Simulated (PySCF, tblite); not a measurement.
Isomers of C5H13NSSi, one GFN2-xTB conformer each. Single-point energies are computed at PBE0/pcSseg-1 (PySCF, gas phase, no added dispersion term), electronic only.

```csv
SMILES,GFN2-xTB relative energy (kcal/mol)
C=C(CN(C)C)S[SiH3],20.4
C[C@H](N[SiH2]S)C1CC1,0.0
C=CCCN(C)[SiH2]S,9.7
C=CC[C@@H](C)N[SiH2]S,5.9
[H]/N=C(/CC)CCS[SiH3],19.1
```

Conformers: `[CH2:1]=[C:2]([CH2:3][N:4]([CH3:5])[CH3:6])[S:7][SiH3:8]` with C1–C2–C3–N4 -134°, C2–C3–N4–C5 -173°, C1–C2–S7–Si8 172°; `[CH3:1][C@H:2]([NH:3][SiH2:4][SH:5])[CH:6]1[CH2:7][CH2:8]1` with C1–C2–N3–Si4 89°, C2–N3–Si4–S5 177°, N3–Si4–S5–H -53°, C1–C2–C6–C7 -157°; `[CH2:1]=[CH:2][CH2:3][CH2:4][N:5]([CH3:6])[SiH2:7][SH:8]` with C1–C2–C3–C4 75°, C2–C3–C4–N5 67°, C3–C4–N5–C6 -81°, C4–N5–Si7–S8 39°, N5–Si7–S8–H 60°; `[CH2:1]=[CH:2][CH2:3][C@@H:4]([CH3:5])[NH:6][SiH2:7][SH:8]` with C1–C2–C3–C4 -122°, C2–C3–C4–C5 66°, C3–C4–N6–Si7 152°, C4–N6–Si7–S8 -179°, N6–Si7–S8–H 53°; `[H]/[N:4]=[C:3](/[CH2:2][CH3:1])[CH2:5][CH2:6][S:7][SiH3:8]` with C1–C2–C3–N4 4°, C2–C3–C5–C6 -116°, C3–C5–C6–S7 67°, C5–C6–S7–Si8 -94°.

Question: What does PBE0/pcSseg-1 give for the same structures?

Answer: 
| SMILES | PBE0/pcSseg-1 E (Eh) | PBE0/pcSseg-1 (kcal/mol) | GFN2-xTB (kcal/mol) | point group |
| --- | --- | --- | --- | --- |
| C=CC[C@@H](C)N[SiH2]S | -940.18675 | 0.0 | 5.9 | C1 |
| C[C@H](N[SiH2]S)C1CC1 | -940.18428 | 1.5 | 0.0 | C1 |
| C=CCCN(C)[SiH2]S | -940.16919 | 11.0 | 9.7 | C1 |
| [H]/N=C(/CC)CCS[SiH3] | -940.16645 | 12.7 | 19.1 | C1 |
| C=C(CN(C)C)S[SiH3] | -940.14641 | 25.3 | 20.4 | C1 |

GFN2-xTB puts C[C@H](N[SiH2]S)C1CC1 lowest instead; measured from each level's own lowest isomer, the values differ by up to 6.4 kcal/mol ([H]/N=C(/CC)CCS[SiH3]: 19.1 against 12.7). As drawn, the lowest has an N–H bond and an S–H bond, which the highest lacks. Neighbours under 2.5 kcal/mol apart (C=CC[C@@H](C)N[SiH2]S and C[C@H](N[SiH2]S)C1CC1; C=CCCN(C)[SiH2]S and [H]/N=C(/CC)CCS[SiH3]) can change places with a better method, another conformer or zero-point energy.

Question: Which frontier levels, dipoles and rotational constants go with these structures?

Answer: 
```tsv
SMILES	HOMO (eV, PBE0/pcSseg-1)	LUMO (eV)	dipole (D)	A, B, C (MHz)
C=CC[C@@H](C)N[SiH2]S	-7.01	0.22	2.35	4163, 485.5, 463.6
C[C@H](N[SiH2]S)C1CC1	-6.97	0.46	2.64	2782, 620.6, 551.3
C=CCCN(C)[SiH2]S	-6.41	0.09	2.12	2695, 723.7, 635.2
[H]/N=C(/CC)CCS[SiH3]	-6.91	-0.09	1.57	1798, 979.4, 804.0
C=C(CN(C)C)S[SiH3]	-6.29	0.04	4.08	1701, 1380, 913.3
```

Question: What happens when harmonic zero-point energies from GFN2-xTB frequencies are added?

Answer: 
```
               SMILES  ZPE (kcal/mol)  electronic (kcal/mol)  with ZPE (kcal/mol)
C=CC[C@@H](C)N[SiH2]S           104.7                    0.0                  0.0
C[C@H](N[SiH2]S)C1CC1           105.7                    1.5                  2.5
     C=CCCN(C)[SiH2]S           104.8                   11.0                 11.2
[H]/N=C(/CC)CCS[SiH3]           105.3                   12.7                 13.4
   C=C(CN(C)C)S[SiH3]           105.4                   25.3                 26.1
```

The zero-point energies span 1.0 kcal/mol. The order is unchanged.

Wall time of the runs with 21 atoms in the input: PBE0/pcSseg-1 NMR shielding in PySCF (5 runs), 41 s to 1.8 min each. They ran on one thread of various Arm Neoverse and Intel Xeon processors. Each time covers all that its run computed. The hosts were shared with other jobs.
